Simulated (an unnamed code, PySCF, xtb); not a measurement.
Energy difference 4 R1 + R2 → P1 + P2 + P3 + 2 P4, each structure at its B3LYP-D3(BJ)/def2-TZVP stationary point, reached from a drawn start (curvature not checked).
P1: CH4 (SMILES C), charge 0, multiplicity 1.
R1, H2 (SMILES [H][H]) (charge 0, multiplicity 1, Z-matrix in Å and degrees):
```
H
H 1 0.7440
```
P2: H2O (SMILES O), charge 0, multiplicity 1.
P3, HF (SMILES F) (charge 0, multiplicity 1, Z-matrix in Å and degrees):
```
F
H 1 0.9245
```
P4, SiH4 (SMILES [SiH4]) (charge 0, multiplicity 1):
```xyz
5

Si     0.00000     0.00000     0.00000
H      0.85468     0.85468     0.85468
H     -0.85468    -0.85468     0.85468
H     -0.85468     0.85468    -0.85468
H      0.85468    -0.85468    -0.85468
```
R2, CH7FOSi2 (SMILES C[SiH](F)O[SiH3]) (charge 0, multiplicity 1):
```xyz
12

Si     0.5822    -0.7422     0.0459
O     -0.6628     0.2993    -0.0410
Si    -2.2631     0.5477    -0.3090
F      0.7163    -1.4902    -1.3688
C      2.1477     0.1769     0.3915
H      0.2817    -1.7905     1.0412
H     -3.0488    -0.6038     0.1924
H     -2.5086     0.7179    -1.7576
H     -2.6652     1.7745     0.4113
H      2.0829     0.6968     1.3495
H      2.3390     0.9190    -0.3861
H      2.9989    -0.5057     0.4308
```

P less R. No zero-point or thermal terms. One arrangement of each flexible species, with no search for the lowest.

Frozen-core correlation throughout.

Programs: unnamed code (Gaussian orbitals); PySCF for the D3/D4 terms; xtb for the GFN methods. No computed number here is a measurement.

The comparison value is 64.26 kcal/mol (CCSD(T)/cc-pV(T+d)Z). It is a level with limits of its own, not the exact answer.

### Question
Order these levels by how close they come to the comparison value for the reaction energy, closest first: BHLYP-D3(BJ)/def2-TZVPP, revPBE-D3(BJ)/def2-TZVPP, HF/cc-pV(T+d)Z, GFN2-xTB, BHLYP/def2-TZVPP. Give each level's value less the comparison value.

### Answer
BHLYP-D3(BJ)/def2-TZVPP (0.38 kcal/mol), BHLYP/def2-TZVPP (-3.55 kcal/mol), HF/cc-pV(T+d)Z (-4.99 kcal/mol), revPBE-D3(BJ)/def2-TZVPP (-5.74 kcal/mol), GFN2-xTB (-18.57 kcal/mol)

The unnamed code is a first-principles code.
